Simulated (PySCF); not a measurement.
PySCF job for Al(H)2(Me)(NH3) (CH₈AlN), SMILES N.[CH3][AlH2] (of its parts, which are bonded in the computed structure), neutral, multiplicity 1, TDA-LC-ωPBE/def2-SVPD. Geometry optimised at TPSSh-D3(BJ)/def2-SVP.

```python
import numpy as np
from pyscf import gto, scf, dft, tdscf

mol = gto.M(
    atom='''
    Al   -0.71864171    0.11027645   -0.00000000
    H    -1.50184687   -0.19763704    1.36814453
    H    -1.50184687   -0.19763703   -1.36814452
    C     0.60046239    1.59785287   -0.00000000
    H     0.08991967    2.57879818    0.00000001
    H     1.25649547    1.59519795   -0.89092569
    H     1.25649547    1.59519796    0.89092569
    N     0.54607902   -1.54825369    0.00000000
    H     1.15376925   -1.56772375   -0.82460227
    H     0.01025928   -2.42140775   -0.00000001
    H     1.15376925   -1.56772375    0.82460227
    ''',
    basis='def2-SVPD',
    charge=0,
    spin=0,
    symmetry=True,
    max_memory=1600,
    verbose=4,
)
mf = dft.RKS(mol, xc='lc_wpbe').density_fit(auxbasis='def2-universal-jkfit')
mf.grids.level = 3
mf.conv_tol = 1e-9
mf.max_cycle = 100
mf.kernel()
mf.grids = dft.Grids(mol).set(level=1).build(with_non0tab=True)  # coarser grid for the response kernel
td = tdscf.TDA(mf)
td.singlet = True
td.nstates = 10
td.conv_tol = 1e-4
td.kernel(x0=td.get_init_guess(mf, 15))
td.analyze()
tt = tdscf.TDA(mf)
tt.singlet = False
tt.nstates = 4
tt.conv_tol = 1e-4
tt.kernel(x0=tt.get_init_guess(mf, 9))
tt.analyze(verbose=3)
```

Log of the run:

```
PySCF version 2.14.0

[INPUT] verbose = 4
[INPUT] num. atoms = 11
[INPUT] num. electrons = 34
[INPUT] charge = 0
[INPUT] spin (= nelec alpha-beta = 2S) = 0
[INPUT] symmetry True subgroup None
[INPUT] Mole.unit = angstrom
[INPUT] Symbol           X                Y                Z      unit          X                Y                Z       unit  Magmom
[INPUT]  1 Al    -0.718641710000   0.110276450000   0.000000000000 AA   -1.358036013589   0.208392288489   0.000000000000 Bohr   0.0
[INPUT]  2 H     -1.501846870000  -0.197637040000   1.368144530000 AA   -2.838079265335  -0.373479877670   2.585418460522 Bohr   0.0
[INPUT]  3 H     -1.501846870000  -0.197637030000  -1.368144520000 AA   -2.838079265335  -0.373479858772  -2.585418441625 Bohr   0.0
[INPUT]  4 C      0.600462390000   1.597852870000   0.000000000000 AA    1.134709465202   3.019504311650   0.000000000000 Bohr   0.0
[INPUT]  5 H      0.089919670000   2.578798180000   0.000000010000 AA    0.169923549511   4.873222290727   0.000000018897 Bohr   0.0
[INPUT]  6 H      1.256495470000   1.595197950000  -0.890925690000 AA    2.374432315057   3.014487239968  -1.683605551439 Bohr   0.0
[INPUT]  7 H      1.256495470000   1.595197960000   0.890925690000 AA    2.374432315057   3.014487258865   1.683605551439 Bohr   0.0
[INPUT]  8 N      0.546079020000  -1.548253690000   0.000000000000 AA    1.031939790171  -2.925775445447   0.000000000000 Bohr   0.0
[INPUT]  9 H      1.153769250000  -1.567723750000  -0.824602270000 AA    2.180307893445  -2.962568526476  -1.558272451995 Bohr   0.0
[INPUT] 10 H      0.010259280000  -2.421407750000  -0.000000010000 AA    0.019387229435  -4.575797483399  -0.000000018897 Bohr   0.0
[INPUT] 11 H      1.153769250000  -1.567723750000   0.824602270000 AA    2.180307893445  -2.962568526476   1.558272451995 Bohr   0.0

nuclear repulsion = 110.279638170561
point group symmetry = Cs
symmetry origin: [-5.55801789e-09  5.55801784e-10  5.55801810e-10]
symmetry axis x: [ 1.00000000e+00  5.04025460e-10 -9.73255303e-10]
symmetry axis y: [ 5.04025459e-10 -1.00000000e+00 -8.98087048e-10]
symmetry axis z: [ 9.73255303e-10 -8.98086871e-10  1.00000000e+00]
num. orbitals of irrep A' = 81
num. orbitals of irrep A" = 47
number of shells = 58
number of NR pGTOs = 182
number of NR cGTOs = 128
basis = def2-SVPD
ecp = {}


[settings echo left out]
init E= -339.58151268578
HOMO (A') = -0.33044864118706  LUMO (A') = 0.0220921770516918  gap/eV = 9.59312
cycle= 1 E= -339.816707078559  delta_E= -0.235  |g|= 0.311  |ddm|= 3.43
HOMO (A') = -0.320016806990782  LUMO (A') = 0.0406508575868414  gap/eV = 9.81427
cycle= 2 E= -339.8446926315  delta_E= -0.028  |g|= 0.152  |ddm|= 0.528
HOMO (A") = -0.363856888598742  LUMO (A') = 0.0450421483650856  gap/eV = 11.12671
cycle= 3 E= -339.850527026135  delta_E= -0.00583  |g|= 0.0388  |ddm|= 0.236
HOMO (A') = -0.364332141820668  LUMO (A') = 0.0481461966829198  gap/eV = 11.22411
cycle= 4 E= -339.85100523613  delta_E= -0.000478  |g|= 0.0062  |ddm|= 0.0731
HOMO (A') = -0.364434682521102  LUMO (A') = 0.0480741290058071  gap/eV = 11.22494
cycle= 5 E= -339.851021461345  delta_E= -1.62e-05  |g|= 0.00135  |ddm|= 0.0167
HOMO (A') = -0.364561140038951  LUMO (A') = 0.0480882889425125  gap/eV = 11.22876
cycle= 6 E= -339.85102224738  delta_E= -7.86e-07  |g|= 0.000705  |ddm|= 0.00481
HOMO (A') = -0.364540416838352  LUMO (A') = 0.0480644589386596  gap/eV = 11.22755
cycle= 7 E= -339.851022383809  delta_E= -1.36e-07  |g|= 0.000129  |ddm|= 0.000981
HOMO (A') = -0.364537345040555  LUMO (A') = 0.0480701197973654  gap/eV = 11.22762
cycle= 8 E= -339.851022392502  delta_E= -8.69e-09  |g|= 2.73e-05  |ddm|= 0.000529
HOMO (A') = -0.364542679177153  LUMO (A') = 0.0480700866463946  gap/eV = 11.22777
cycle= 9 E= -339.851022393194  delta_E= -6.92e-10  |g|= 5.69e-06  |ddm|= 0.000178
HOMO (A') = -0.364542579540995  LUMO (A') = 0.0480704202327868  gap/eV = 11.22777
Extra cycle  E= -339.851022393228  delta_E= -3.35e-11  |g|= 2.32e-06  |ddm|= 2.52e-05
converged SCF energy = -339.851022393228
tot grids = 36432


******** <class 'pyscf.tdscf.rks.TDA'> for <class 'pyscf.df.df_jk.DFSymAdaptedRKS'> ********
nstates = 10 singlet
deg_eia_thresh = 1.000e-03
wfnsym = None
conv_tol = 0.0001
eigh lindep = 1e-12
eigh level_shift = 0
eigh max_cycle = 100


Excitation energies (eV)
[6.9306633  7.0603091  7.54844736 7.71153824 8.01424736 8.3962151
 8.80212139 8.86137539 8.94412983 8.97730193]

** Singlet excitation energies and oscillator strengths **
Excited State   1:   A"      6.93066 eV    178.89 nm  f=0.0339
      16 -> 18        0.55485
      16 -> 19        0.32225
      16 -> 22       -0.21059
      16 -> 25        0.10036
      16 -> 27       -0.10457
Excited State   2:   A'      7.06031 eV    175.61 nm  f=0.0088
      17 -> 18        0.60497
      17 -> 19        0.17268
      17 -> 20        0.17677
      17 -> 22       -0.15515
      17 -> 25        0.12177
      17 -> 29       -0.10339
Excited State   3:   A'      7.54845 eV    164.25 nm  f=0.1402
      17 -> 18        0.19473
      17 -> 19       -0.60606
      17 -> 20        0.12466
      17 -> 22        0.16447
      17 -> 23        0.10555
Excited State   4:   A"      7.71154 eV    160.78 nm  f=0.0585
      16 -> 18        0.31265
      16 -> 19       -0.51249
      16 -> 20        0.20000
      16 -> 25       -0.21548
Excited State   5:   A"      8.01425 eV    154.70 nm  f=0.0000
      16 -> 18       -0.21959
      16 -> 19        0.17077
      16 -> 20        0.53882
      16 -> 22       -0.22391
      17 -> 24        0.12515
      17 -> 26        0.10340
Excited State   6:   A'      8.39622 eV    147.67 nm  f=0.2099
      15 -> 18        0.15754
      17 -> 18        0.24134
      17 -> 20       -0.51928
      17 -> 22        0.30844
Excited State   7:   A'      8.80212 eV    140.86 nm  f=0.1629
      12 -> 18       -0.12993
      15 -> 18       -0.52588
      15 -> 19       -0.13664
      15 -> 20       -0.11419
      16 -> 21       -0.22590
      17 -> 19        0.14693
      17 -> 22        0.24997
      17 -> 25        0.11263
Excited State   8:   A"      8.86138 eV    139.92 nm  f=0.0576
      16 -> 18       -0.10361
      16 -> 20       -0.24223
      16 -> 22       -0.23706
      17 -> 21        0.53514
      17 -> 24        0.14039
      17 -> 28        0.11365
      17 -> 33        0.10281
Excited State   9:   A"      8.94413 eV    138.62 nm  f=0.2467
      16 -> 18        0.12926
      16 -> 20        0.15600
      16 -> 22        0.53629
      17 -> 21        0.31782
Excited State  10:   A'      8.97730 eV    138.11 nm  f=0.2005
      12 -> 18        0.10268
      15 -> 18        0.20557
      15 -> 19        0.18281
      17 -> 19        0.15506
      17 -> 20        0.27379
      17 -> 22        0.47088
      17 -> 23        0.12905
      17 -> 25        0.16312

** Transition electric dipole moments (AU) **
state          X           Y           Z        Dip. S.      Osc.
  1        -0.0000     -0.0000      0.4470      0.1998      0.0339
  2         0.0751     -0.2122      0.0000      0.0507      0.0088
  3         0.3728      0.7869     -0.0000      0.7583      0.1402
  4         0.0000     -0.0000      0.5566      0.3098      0.0585
  5         0.0000      0.0000      0.0105      0.0001      0.0000
  6        -0.7419     -0.6855      0.0000      1.0204      0.2099
  7        -0.5622      0.6630      0.0000      0.7556      0.1629
  8        -0.0000     -0.0000      0.5151      0.2653      0.0576
  9         0.0000     -0.0000     -1.0609      1.1256      0.2467
 10         0.9530      0.0588     -0.0000      0.9116      0.2005

** Transition velocity dipole moments (imaginary part, AU) **
state          X           Y           Z        Dip. S.      Osc.
  1         0.0000     -0.0000      0.0849      0.0072      0.0189
  2         0.0297     -0.0354     -0.0000      0.0021      0.0055
  3         0.0863      0.2126      0.0000      0.0526      0.1265
  4         0.0000     -0.0000      0.1422      0.0202      0.0476
  5        -0.0000      0.0000     -0.0446      0.0020      0.0045
  6        -0.2049     -0.1920     -0.0000      0.0789      0.1704
  7        -0.1325      0.2042      0.0000      0.0593      0.1221
  8         0.0000      0.0000      0.1611      0.0259      0.0531
  9         0.0000     -0.0000     -0.3067      0.0941      0.1908
 10         0.3098      0.0273     -0.0000      0.0967      0.1955

** Transition magnetic dipole moments (imaginary part, AU) **
state          X           Y           Z
  1        -0.9761     -0.9877     -0.0000
  2        -0.0000     -0.0000     -0.9594
  3         0.0000     -0.0000      0.9835
  4         1.0839     -1.0589     -0.0000
  5         0.2630     -1.3184      0.0000
  6        -0.0000      0.0000     -0.2976
  7        -0.0000      0.0000      0.3197
  8         0.1408     -0.3299      0.0000
  9         0.0900      0.8731     -0.0000
 10         0.0000      0.0000     -0.0608


******** <class 'pyscf.tdscf.rks.TDA'> for <class 'pyscf.df.df_jk.DFSymAdaptedRKS'> ********
nstates = 4 triplet
deg_eia_thresh = 1.000e-03
wfnsym = None
conv_tol = 0.0001
eigh lindep = 1e-12
eigh level_shift = 0
eigh max_cycle = 100


Excitation energies (eV)
[6.39915393 6.70452824 7.05242309 7.19812331]

** Triplet excitation energies and oscillator strengths **
Excited State   1:   A"      6.39915 eV    193.75 nm  f=0.0000
Excited State   2:   A'      6.70453 eV    184.93 nm  f=0.0000
Excited State   3:   A'      7.05242 eV    175.80 nm  f=0.0000
Excited State   4:   A"      7.19812 eV    172.25 nm  f=0.0000
```

The calculation finished and met its thresholds.

Cost: very roughly 70 core-seconds.
